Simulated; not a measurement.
Basis sets compared for RhCp(isoprene) (C₁₀H₁₃Rh). Charge 0, multiplicity 1. Geometry PBE-D4/def2-SVP. The program on 2 threads of AMD EPYC 7R13 on a shared host and a share (18 GiB) of an NVIDIA H100 80GB HBM3; times are rough, and most runs start from earlier orbitals.

```xyz
24

Rh    0.389    0.013    0.197
C    -0.127   -1.994    1.093
C     0.668   -1.223    2.025
C     1.947   -0.988    1.433
C     1.936   -1.593    0.117
C     0.669   -2.242   -0.071
H    -1.149   -2.352    1.268
H     0.347   -0.891    3.019
H     2.785   -0.449    1.890
H     2.774   -1.598   -0.590
H     0.362   -2.811   -0.956
C    -1.061    1.494    0.690
C    -1.167    1.128   -0.704
C    -2.408    0.539   -1.320
C     0.059    1.273   -1.457
C     1.215    1.743   -0.738
H    -1.893    1.192    1.349
H    -2.166   -0.144   -2.159
H    -2.998   -0.022   -0.568
H    -3.063    1.346   -1.717
H     0.112    0.891   -2.491
H     2.196    1.632   -1.228
H    -0.571    2.436    0.992
H     1.144    2.620   -0.072
```

In the def2 sets Rh takes a core potential; there is no spin–orbit coupling. Single mean-field runs in def2-TZVP are fitted with def2-universal-jkfit.

Binding counts from free atoms (Rh quartet, C triplet, H doublet) in the same basis, without a counterpoise term.

| level | functions | energy (Eh) | HOMO (eV) | LUMO (eV) | binding per atom (eV) | wall time |
| --- | --- | --- | --- | --- | --- | --- |
| PBE-D4/def2-SVP | 236 | -498.7192 | -4.52 | -1.26 | 4.82 | 1.6 s |
| PBE0-D4/def2-SVP | 236 | -498.7194 | -5.58 | -0.24 | 4.72 | 1.7 s |

Task: Estimate the rows for PBE-D4/def2-TZVP, PBE0-D4/def2-TZVP (with forces).

Result: 
```json
{"level": "PBE-D4/def2-TZVP", "functions": "428", "energy (Eh)": "-499.1654", "HOMO (eV)": "-4.58", "LUMO (eV)": "-1.35", "binding per atom (eV)": "4.77", "wall time": "2.1 s"}
{"level": "PBE0-D4/def2-TZVP (with forces)", "functions": "428", "energy (Eh)": "-499.1588", "HOMO (eV)": "-5.60", "LUMO (eV)": "-0.31", "binding per atom (eV)": "4.66", "wall time": "2.8 s"}
```
